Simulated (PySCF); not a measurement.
Several orderings of computed values.

Each SMILES stands for a single optimised conformer of the isolated species, non-relativistic unless stated. Electronic properties by PySCF.

The conformers computed, where there is a choice (atom-mapped SMILES and torsion angles):
- `[CH3:1][O:2][CH2:3][P@H:4]([CH3:5])=[O:6]`: C1–O2–C3–P4 58°, O2–C3–P4–C5 167°
- `[CH2:1]=[CH:2]/[CH:3]=[C:4]/[CH3:5]`: C1–C2–C3–C4 -178°
- `[CH2:1]=[CH:2][C:3]([NH2:4])[CH2:5][NH2:6]`: C1–C2–C3–N4 179°, C2–C3–C5–N6 173°, H–N4–C3–C2 22°, H–N4–C3–C2 159°, H–N6–C5–C3 -69°, H–N6–C5–C3 173°
- `[CH3:1]/[N:2]=[CH:3]/[C:4]([CH3:5])[NH2:6]`: N2–C3–C4–C5 177°, H–N6–C4–C3 155°, H–N6–C4–C3 11°
- `[H]/[C:1]=[C:2](/[F:3])[SiH2:4][C:5](=[O:6])[C:7]([CH3:8])=[O:9]`: C1–C2–Si4–C5 -170°, C2–Si4–C5–O6 -104°, Si4–C5–C7–C8 178°
- `[CH3:1][CH+:2][C:3]([SiH3:4])[C@@H:5]([Cl:6])[CH2:7][F:8]`: C1–C2–C3–Si4 155°, C2–C3–C5–Cl6 108°, C3–C5–C7–F8 -49°
- `[H]/[N:6]=[C:4](/[CH2:3][N:2][CH3:1])[CH3:5]`: C1–N2–C3–C4 -81°, N2–C3–C4–C5 -93°

**Question.** Rank by smallest rotational constant, highest first (GFN2-xTB).
A. `C([C](CN)N)=C` [radical]
B. `C/N=C/[C](C)N` [radical]
C. `C=[C]C(=C)C` [radical]
D. `COC[P@H](C)=O`
E. `C=C/C=[C]/C` [radical]

**Answer.** C (2.773 GHz), E (2.048 GHz), A (1.817 GHz), B (1.655 GHz), D (1.582 GHz).

**Question.** By how much do the two ends of that ranking differ?

**Answer.** By 1.191 GHz, between `C=[C]C(=C)C` [doublet state] and `COC[P@H](C)=O`.

**Question.** Rank by isotropic g value, highest first (unrestricted B3LYP/pcH-1, mean-field spin–orbit at GFN2-xTB geometries).
A. `C/N=C/[C](C)N` [radical]
B. `C=[C]C(=C)C` [radical]
C. `[H]/N=C(\C)C[N]C` [radical]
D. `[H]/[C]=C(/F)[SiH2]C(=O)C(C)=O` [radical]
E. `C[CH+][C]([SiH3])[C@@H](Cl)CF` [radical]
F. `C=C[C](N)CN` [radical]
G. `C(=C)/C=[C]/C` [radical]

**Answer.** E (2.00969), C (2.00453), A (2.00336), F (2.00274), B (2.00239), G (2.00219), D (2.00172).

**Question.** By how much do the two ends of that ranking differ?

**Answer.** By 0.00797, between `C[CH+][C]([SiH3])[C@@H](Cl)CF` [charge +1 and doublet state] and `[H]/[C]=C(/F)[SiH2]C(=O)C(C)=O` [doublet state].

Time and hardware: 8 timed runs behind this (inputs of 12 to 18 atoms) took 14 s to 2.1 min of wall time each (median 40 s), on one thread of various AMD EPYC and Arm Neoverse processors. The hosts were shared with other jobs.
